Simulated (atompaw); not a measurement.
# PBEsol PAW (atompaw) dataset for Si, non-relativistic all-electron reference.

- Element: Si (Z = 14)
- Generator: atompaw 4.2.0.5
- Type: PAW
- Functional: PBEsol
- Relativity: non-relativistic
- Frozen core: [Ne]
- Valence charge: 4
- Reference configuration: 3s2 3p0.5 (charge +1.5)
- Partial waves: 3s (bound): rc 1.95 bohr; 3s channel at -0.85 Ry: rc 1.45 bohr; 3p (bound): rc 1.95 bohr; 3p channel at 1.3 Ry: rc 1.95 bohr
- Local potential: troulliermartins scheme with l = 2 at 0 Ry, radius 1.95 bohr
- Core correction: smooth core density matched at 1.25 bohr
- Augmentation charge: besselshape compensation charge, radius 1.85 bohr; PAW radius 1.95 bohr; waves and projectors: custom polynom vanderbiltortho

All-electron outer shells of the reference configuration (PBEsol, non-relativistic, ld1.x):

```
shell  level (eV)  outermost node (bohr)  outermost maximum (bohr)
   3s      -23.56                   0.72                      1.73
   3p      -15.93                   0.71                      1.96
```

Task: Is a potential produced?

Result: No. atompaw 4.2.0.5 stopped with "atompaw: The overlap operator has at least one negative eigenvalue!": the overlap operator built from these waves and projectors is not positive definite.

Time and hardware: the atompaw run behind this lasted 0.11 s of wall time on one thread (processor not recorded).
